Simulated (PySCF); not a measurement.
## How methods differ on the ionisation energy of U⁷¹⁺

U⁷¹⁺ [Ar] 3d3 [3d3/2^3, M_J = 3/2] → U⁷²⁺ [Ar] 3d2 [3d3/2^2, M_J = 2], as a difference of total energies. Calculation: PySCF 2.14, in an uncontracted even-tempered set (15 s from 26 bohr⁻², ratio 2.8; 13 p from 34 bohr⁻², ratio 2.8; 8 d from 34 bohr⁻², ratio 2.8; 3 f from 110 bohr⁻², ratio 3); the two-component X2C-1e Hamiltonian. Correlated levels: [Ne] frozen; the 72 highest virtual spinors dropped. "Screened" scales the spin-orbit matrix elements by Boettger's factors to mimic the two-electron term; Breit and QED terms are absent.

| method | ionisation energy (eV) |
| --- | --- |
| GHF (spin-free) | 8728.1 |
| GMP2 (spin-free) | 8727.9 |
| GHF (screened spin-orbit) | 8833.9 |
| GMP2 (screened spin-orbit) | 8834.7 |

Breit and QED terms and the two-electron picture change are absent.

The spin-free rows relax to the high-spin LS determinant and lack the spin-orbit shift.

The labels give the starting determinants; with spin-orbit coupling the two ends relaxed to ⟨J²⟩ = 3.75, ⟨L²⟩ = 7.52, ⟨S²⟩ = 2.14 and ⟨J²⟩ = 6.00, ⟨L²⟩ = 10.11, ⟨S²⟩ = 1.62.

For comparison: 8830 ± 60 eV (theoretical estimate listed by NIST; NIST Atomic Spectra Database, ionization energies).
